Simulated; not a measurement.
## Reading a saddle point

A first-order saddle point of Si2N2H8, closed shell, PBE0-D4/def2-TZVP, with one imaginary mode of 1148i cm⁻¹:

| atom | x (Å) | y (Å) | z (Å) |
| --- | --- | --- | --- |
| Si1 | -0.3145 | 0.3360 | -0.5741 |
| N2 | 0.9120 | 1.3431 | 0.4175 |
| N3 | 0.9254 | 0.2023 | -1.6553 |
| H4 | 1.4883 | 1.0288 | -0.5723 |
| H5 | -1.4765 | 1.2661 | -0.7669 |
| Si6 | -1.0339 | -1.4758 | 0.7470 |
| H7 | 0.7375 | 2.3335 | 0.5386 |
| H8 | 1.2936 | 0.9497 | 1.2690 |
| H9 | 1.0227 | -0.2950 | -2.5226 |
| H10 | -2.0212 | -1.0767 | 1.7919 |
| H11 | 0.1353 | -2.0952 | 1.4353 |
| H12 | -1.6688 | -2.5164 | -0.1082 |

Program: an electronic-structure code. Basis: def2-TZVPP and def2-QZVPP. Cores are frozen in the correlated methods. Extrapolation: Hartree–Fock as exp(−7.88 √X), correlation as X^−2.97.

Which contacts change along the imaginary mode, and what lies on either side? (Judge from chemistry; the calculation decides.)

Computed: The step is Si₂N₂H₈ ([NH2][SiH]([NH2])[SiH3]) → Si₂NH₅ ([NH][SiH][SiH3]) + NH₃ (still joined by a long Si–N bond), with the molecules in contact on both sides. Shortening one way: N2–H4; lengthening the same way: Si1–N2, N3–H4.
| pair | one side (Å) | saddle (Å) | other side (Å) |
| --- | --- | --- | --- |
| N2–H4 | 3.06 | 1.19 | 1.03 |
| Si1–N2 | 1.72 | 1.87 | 1.94 |
| N3–H4 | 1.01 | 1.47 | 2.22 |

Which side is lower, and how far does the saddle lie above each? (Judge from chemistry; the value comes from the calculation.)

Computed: The side with Si1–N2, N3–H4 short is lower by 45.93 kcal/mol; the saddle lies 51.86 kcal/mol above it and 5.93 kcal/mol above the other (CCSD(T) at an estimated basis limit (MP2 extrapolated from triple and quadruple zeta, plus CCSD(T) − MP2 in triple zeta); electronic energies).

No T1 diagnostic of these runs exceeds 0.017.

Labels in which every atom is bracketed show which atoms are joined, not bond orders.

For scale, one of the runs: CCSD(T)/def2-TZVPP, 258 basis functions, launched by `dft run in.yaml --threads 4 --pin off --events-out ev --progress --plain --max-ram 9574MiB`. Hardware: 4 CPU threads of an Arm Neoverse V2, shared host. Wall time 2 min; peak host memory 5.6 GiB.
